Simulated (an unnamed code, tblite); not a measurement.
Species of one formula, CH5B4⁻ (singlet), each relaxed with B3LYP-D4/def2-SVPD in the unnamed code.

The xTB rows come from tblite. B3LYP takes the VWN-RPA correlation. Correlated methods freeze 5 core orbitals.

A: At HF/STO-3G, PBE-D4/def2-TZVPD, BLYP-D4/def2-TZVPD the highest occupied level of the charge -1 singlet lies above zero (up to 0.27 eV). In Hartree–Fock with STO-3G the lack of diffuse functions raises the level. The electron is either unbound and held by the finite basis, or the level is raised by self-interaction error.

Other spin states weren't relaxed.

A: [closo-2-CB4 (H on C)]- (CH5B4⁻)

```xyz
10

B    -0.5916   -0.8916   -0.1428
B     0.4368   -0.1085   -1.1982
B    -0.4693    0.1095    1.1861
B    -0.4889    0.9239   -0.2697
C     0.8133   -0.0243    0.3108
H     1.8351   -0.0546    0.7031
H    -1.0674   -1.9939   -0.2240
H     1.0553   -0.2150   -2.2212
H    -0.6846    0.2040    2.3630
H    -0.8386    2.0505   -0.5070
```

B: [closo-1-CB4 (H on C)]- (CH₅B₄⁻)

```xyz
10

B    -0.754   -0.312   -0.675
B     0.273   -0.622    0.813
B     0.904   -0.535   -0.735
B     0.451    0.951   -0.114
C    -0.813    0.482    0.662
H    -1.668   -0.634   -1.397
H     0.527   -1.295    1.784
H    -1.579    0.935    1.284
H     1.752   -1.038   -1.425
H     0.907    2.067   -0.197
```

**Question.** Estimate their order by electronic energy at PBE0-D4/def2-TZVPD, counted from the lowest.

**Answer.** B (0.0) < A (97.9), in kJ/mol.

**Question.** Do the other levels pick the same lowest one?

**Answer.** All that were run do. Energies above each level's lowest (kJ/mol):

| level | A | B |
| --- | --- | --- |
| GFN1-xTB | 104.0 | 0.0 |
| GFN2-xTB | 79.2 | 0.0 |
| HF/STO-3G | 149.4 | 0.0 |
| HF/def2-SVPD | 130.6 | 0.0 |
| HF/def2-TZVPD | 131.1 | 0.0 |
| PBE-D4/def2-TZVPD | 90.4 | 0.0 |
| BLYP-D4/def2-TZVPD | 96.4 | 0.0 |
| r2SCAN-D4/def2-TZVPD | 96.1 | 0.0 |
| B97M-V/def2-TZVPD | 100.5 | 0.0 |
| B3LYP-D4/def2-TZVPD | 102.0 | 0.0 |
| PBE0-D4/def2-TZVPD | 97.9 | 0.0 |
| MP2/def2-SVPD | 99.3 | 0.0 |
| MP2/def2-TZVPD | 97.3 | 0.0 |
| CCSD/def2-SVPD | 109.3 | 0.0 |
| CCSD(T)/def2-SVPD | 105.3 | 0.0 |
Point groups (tolerance 0.1 Å): A C2v, B C3v.

Time and hardware: timed runs behind this (inputs of 10 atoms) on Intel Xeon Platinum 8259CL. For example: B3LYP-D4/def2-TZVPD single point in the unnamed code (2 runs), 4.3 to 4.4 s each on 2 threads; PBE0-D4/def2-TZVPD single point in the unnamed code (2 runs), 4.4 s each on 2 threads; MP2/def2-TZVPD single point in the unnamed code (2 runs), 5.5 s each on 2 threads; r2SCAN-D4/def2-TZVPD single point in the unnamed code (2 runs), 6 s each on 2 threads; CCSD(T)/def2-SVPD single point in the unnamed code (2 runs), 14 s each on 2 threads. The hosts were shared, and the unnamed code was a development build.
